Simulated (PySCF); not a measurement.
Compound: CH₉NOSi₂.
Atom-mapped SMILES: `[CH3:1][N:2]([SiH3:3])[SiH2:4][OH:5]` (hydrogens: H6, H7, H8 on C1; H9, H10, H11 on Si3; H12, H13 on Si4; H14 on O5)

A GFN2-xTB structure was refined with PySCF 2.14.0, PBE0-D3(BJ)/def2-SVP geometry optimisation, gas phase. Its GFN2-xTB values:

```csv
coordinate,GFN2-xTB
C1–N2,1.450 Å
C1–H6,1.108 Å
N2–Si3,1.742 Å
N2–Si4,1.775 Å
Si3–H9,1.440 Å
Si4–O5,1.590 Å
Si4–H12,1.446 Å
Si4–H13,1.438 Å
O5–H14,0.973 Å
C1–N2–Si3,116.6°
C1–N2–Si4,115.0°
N2–Si4–O5,111.1°
Si3–N2–Si4,126.0°
```

Question: How do these coordinates change at the PBE0-D3(BJ)/def2-SVP level?

Answer: 
```
coordinate  PBE0-D3(BJ)/def2-SVP (Å or °)  change
    Si4–O5                          1.666  +0.076
   Si4–H13                          1.496  +0.058
    Si3–H9                          1.497  +0.057
   Si4–H12                          1.483  +0.037
    N2–Si4                          1.739  -0.036
    O5–H14                          0.961  -0.012
     C1–N2                          1.457  +0.007
    N2–Si3                          1.749  +0.007
     C1–H6                          1.104  -0.004
 C1–N2–Si4                          120.5    +5.5
 N2–Si4–O5                          115.3    +4.2
Si3–N2–Si4                          122.6    -3.4
 C1–N2–Si3                          116.5    -0.1
```

The energy falls by 34.9 kJ/mol over 20 energy and gradient evaluations, the largest force component goes from 0.0477 to 3.1e-04 Eh/bohr, and the atoms move by 0.952 Å rms after alignment. The bond that changes most is Si4–O5 (oxygen-bound silicon to silanol oxygen), which lengthens by 0.076 Å. Bonds longer at the end by more than 0.005 Å: 10 of 13; shorter: 2. Among the dihedrals that turn most is C1–N2–Si4–O5, from -172° to -93°. Rotational constants go from 4248, 2269, 1564 to 4459, 1946, 1592 MHz.

The run used 123 basis functions and 142 SCF cycles in all.

Whether it is a minimum is left open (no frequencies). One conformer, not necessarily the lowest.

The PBE0-D3(BJ)/def2-SVP geometry optimisation behind this (14 atoms in its input) took 2.1 min of wall time on one thread of Arm Neoverse V1, with a peak memory of 0.49 GiB. The host was shared with other jobs.
